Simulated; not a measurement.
The same path of GaH₄N (6 atoms, charge 0, multiplicity 1) was run twice with different band settings. Lost on the way: Ga1–H2, Ga1–H3. Made: H2–H3.

The calculation used RKS CAM-B3LYP-D4/def2-SVP.

Relaxed end points:

```xyz
6
Properties=species:S:1:pos:R:3
Ga 0.244 -0.001 0.141
H 0.231 -0.616 1.573
H 1.479 0.612 -0.586
N -1.320 0.001 -0.762
H -2.190 -0.368 -0.396
H -1.438 0.372 -1.698
```

```xyz
6
Properties=species:S:1:pos:R:3
Ga -1.232 -2.140 -0.903
H 0.844 0.718 0.429
H 1.428 1.098 0.747
N -1.299 -0.284 -0.696
H -1.721 0.209 0.091
H -1.015 0.399 -1.397
```

Common settings: movable images 9; climbing image yes; optimiser quadratic models (default); start path through a guess of the saddle point; force threshold 0.03 eV/Å; iteration limit 60; end points relaxed.

| run | spring |
| --- | --- |
| 1 | 5.0 eV/Å² |
| 2 | 0.5 eV/Å² |

(1) What does each run give, and how far can it be trusted?

Results:

(1) Run 1: converged after 28 iterations, highest image 3.085 eV above the first end. Beside the main top the profile has a ripple of under 15 meV (maxima at images 2, 6), which may be a very shallow well or noise. Neighbouring images differ by up to 2.4 eV, so the band resolves the path poorly. A vibrational analysis at the climbing image gives one clearly imaginary mode, 1450i cm⁻¹: a first-order saddle point.
Run 2: converged after 26 iterations, highest image 3.085 eV above the first end. Beside the main top the profile has a ripple of under 15 meV (maxima at images 3, 6), which may be a very shallow well or noise. Neighbouring images differ by up to 2.3 eV, so the band resolves the path poorly. Another band between the same ends (9 images) ends at a top of the same energy, where a vibrational analysis finds 1 clearly imaginary mode.
The orbitals stay closed-shell, which can raise the energy where a bond breaks towards radicals; this wasn't checked here.

Wall time of the runs: CAM-B3LYP-D4/def2-SVP relaxation (2 runs, 6 atoms), 9.3 to 21 s each; CAM-B3LYP-D4/def2-SVP vibrational analysis, 33 s; CAM-B3LYP-D4/def2-SVP path search (2 runs, 6 atoms), 4.8 to 5.2 min each. They ran on 2 threads of Arm Neoverse V1. Launch command: `dft run input.yaml --threads 2 --pin off --max-ram 3072MiB --backend cpu --events-out ev --progress --plain --runs-dir out`. The times give a sense of scale, and aren't a controlled comparison. The hosts were shared, and the program was a development build.
